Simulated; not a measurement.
Relaxation path of [H5O6Si2]+ (intended: bonds 5 H–O, 7 O–Si) (positions of Si2 and O4 exchanged; pre-relaxed with GFN2-xTB). Method: PBE/def2-SVP, restricted as run.

SMILES: O/[Si]([Si](O)(O)O)=[O+]/O
```xyz
13

O     -0.6213    -0.1167    -2.7703
Si    -0.3187     1.0046    -0.3670
O     -0.4074     2.5106     0.0865
O     -0.6122     1.0278    -1.9543
Si     0.3141    -0.8013     0.9567
O      0.0232    -0.4647     2.4950
O      1.8294    -0.8129     0.4378
O     -0.5672    -2.0479     0.5001
H     -0.7994     0.2347    -3.6598
H     -0.5873     3.3499    -0.3520
H      0.5095     0.1221     3.0680
H      2.4729    -1.5106     0.5457
H     -1.2357    -2.4955     1.0135
```
Charge +1, spin multiplicity 1.

Energy above the end point at the optimiser's evaluations (trial steps that it rejected included):

```
evaluation | kcal/mol
        1 | ############################## 8.49
        3 | ####### 2.06
        6 | ### 0.88
        8 | ### 0.83
       11 | ### 0.76
       13 | ### 0.74
       15 | ### 0.72
       18 | ## 0.69
       20 | ## 0.67
       22 | ## 0.66
       25 | ## 0.66
       27 | ## 0.66
       30 | ## 0.65
       32 | ## 0.65
       34 | ## 0.65
       37 | ## 0.64
       39 | ## 0.61
       41 | ## 0.58
       44 | ## 0.55
       46 | ## 0.54
       49 | ## 0.48
       51 | # 0.41
       53 | # 0.30
       56 | # 0.17
       58 |  0.08
       60 |  0.03
       63 |  0.00
       65 |  0.00
       68 |  0.00
       70 |  0.00
```

Distances along the way (Å):

```csv
evaluation,O1–Si2,O4–Si5,O1–O4,Si2–Si5
1,2.67,3.56,1.41,2.33
14,2.58,3.66,1.46,2.40
28,2.55,3.65,1.46,2.40
42,2.56,3.64,1.46,2.41
56,2.56,3.58,1.46,2.40
70,2.51,3.55,1.46,2.40
```

Outcome: it keeps the bonding that the shown geometry already has, which is not the intended one, SMILES O/[O+]=[Si](/O)[Si](O)(O)O; minimum (C1). Another start of this set ends 137.6 kcal/mol lower at this level (O[Si]1(O)O[Si](O)(O)[OH+]1; Cs).
